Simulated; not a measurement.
The astatine anion At- inside a hard spherical wall (all orbitals vanish at R), configuration held at [Rn] and not refilled when levels cross. All-electron calculation, scalar-relativistic Kohn-Sham, PBE, spin-polarised, spherical densities, finite nucleus; Fermi nuclear charge, rms radius 5.5391 fm. Program: a radial shooting solver on a logarithmic mesh with Libxc functionals. Eigenvalues in eV for spin up, with the zero of energy where the potential of the charges vanishes at infinity; a dash marks a level that is unbound or too diffuse for the functional's potential to be trusted. A positive occupied level is held by the wall or, in an anion where self-interaction has pushed it up, behind a barrier. The pressure on the wall is -dE/dV.

R (bohr)  E (hartree)  kinetic (hartree)    e(5p)    e(5d)    e(6s)   e(6p)  e(7s, empty)  e(6d, empty)  pressure (GPa)
15        -22860.0557          26097.361  -109.42  -32.222  -12.161  -0.037         2.828         3.993        0.000289
10        -22860.0538          26097.374  -109.26  -32.060  -12.011   0.097         4.181         6.252          0.0384
7         -22860.0256          26097.534  -108.18  -30.994  -11.077   0.963         7.642         9.621            1.44
5         -22859.7927          26098.653  -104.14  -27.050   -7.839   4.417        18.348        16.854            29.2
3.5       -22858.1700          26105.397  -92.107  -15.657    2.327  17.327        55.699        38.663             531
3         -22855.9472          26114.072  -82.518   -6.789   12.110  30.300        90.776        58.763            1760
2.5       -22850.0825          26136.224  -65.233    9.414   33.775  58.701        161.09        99.379            7140
2         -22831.7246          26201.360  -30.611   44.691   92.329  132.32        321.78        193.49           37800
1.5       -22760.0830          26426.328   53.707   142.20   289.02  360.82        761.82        453.57          291000

Timing: 9 timed runs behind this needed 0.36 to 0.4 s of wall time each (median 0.36 s), on one thread (processor not recorded).
